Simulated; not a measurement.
Geometry optimisation, RKS PBE0-D4/def2-SVP.

input.yaml

```yaml
crystal:
  periodic: [false, false, false]
  atoms:
    - { symbol: Ga, position_ang: [0.019133, 0.721083, -0.453749] }
    - { symbol: Cl, position_ang: [0.004865, 0.134526, 2.933954] }
    - { symbol: C, position_ang: [1.735585, -0.005091, -1.078359] }
    - { symbol: H, position_ang: [1.693762, -1.098841, -1.195145] }
    - { symbol: H, position_ang: [1.949303, 0.420932, -2.074045] }
    - { symbol: H, position_ang: [2.573266, 0.254472, -0.415515] }
    - { symbol: C, position_ang: [-1.716461, 0.022562, -1.063954] }
    - { symbol: H, position_ang: [-1.872808, -1.000489, -0.684072] }
    - { symbol: H, position_ang: [-2.56581, 0.642452, -0.743728] }
    - { symbol: H, position_ang: [-1.720789, -0.040849, -2.164516] }
    - { symbol: H, position_ang: [0.03634, 1.997417, 0.479072] }
    - { symbol: H, position_ang: [0.018814, 1.232925, 2.171957] }
basis:
  gaussian: { orbitals: def2-SVP }
hamiltonian:
  xc: pbe0
  dispersion: d4
relax:
  f_tol: 0.03
  max_steps: 50
```

Launched with:

```bash
$ dft run input.yaml --threads 4 --pin off --max-ram 5120MiB --backend cpu --events-out ev --progress --plain --runs-dir out
```

Q: Where does it end, and by what steps?

A: The run converged. The force dipped under the threshold on the way, but the program's further checks kept it going. After 27 steps the energy has fallen by 0.087 eV; Cl2 moved furthest, 0.71 Å.

```
step  energy less start (eV)  largest force component (eV/Å)  accepted
   0                  0.0000                           0.805       yes
   1                 -0.0361                           0.266       yes
   2                 -0.0384                           0.167       yes
   3                 -0.0507                           0.220       yes
   4                 -0.0584                           0.352       yes
   5                 -0.0639                           0.270       yes
   6                 -0.0658                           0.150       yes
   7                 -0.0690                           0.124       yes
   8                 -0.0705                           0.018       yes
   9                 -0.0713                           0.069       yes
  10                 -0.0719                           0.065       yes
  11                 -0.0732                           0.098       yes
  12                 -0.0725                           0.222        no
  13                 -0.0738                           0.074       yes
  14                 -0.0757                           0.087       yes
  15                 -0.0738                           0.452        no
  16                 -0.0789                           0.059       yes
  17                 -0.0809                           0.174       yes
  18                 -0.0833                           0.077       yes
  19                 -0.0836                           0.224       yes
  20                 -0.0837                           0.222       yes
  21                 -0.0627                           0.942        no
  22                 -0.0857                           0.012       yes
  23                 -0.0840                           0.176        no
  24                 -0.0861                           0.088       yes
  25                 -0.0861                           0.092       yes
  26                 -0.0866                           0.060       yes
  27                 -0.0871                           0.008       yes
```

```xyz
12
Properties=species:S:1:pos:R:3
Ga 0.018 0.809 -0.495
Cl -0.013 0.010 2.236
C 1.733 -0.042 -0.978
H 1.642 -1.135 -1.070
H 2.072 0.347 -1.953
H 2.522 0.186 -0.245
C -1.712 0.001 -0.993
H -1.688 -1.096 -0.904
H -2.543 0.387 -0.384
H -1.937 0.239 -2.047
H 0.041 2.303 0.047
H 0.020 1.273 2.496
```

Whether the end is a true minimum wasn't checked by a vibrational analysis.

The run took 55 s on 4 threads of Arm Neoverse V2 (shared host), peak memory 0.29 GiB.
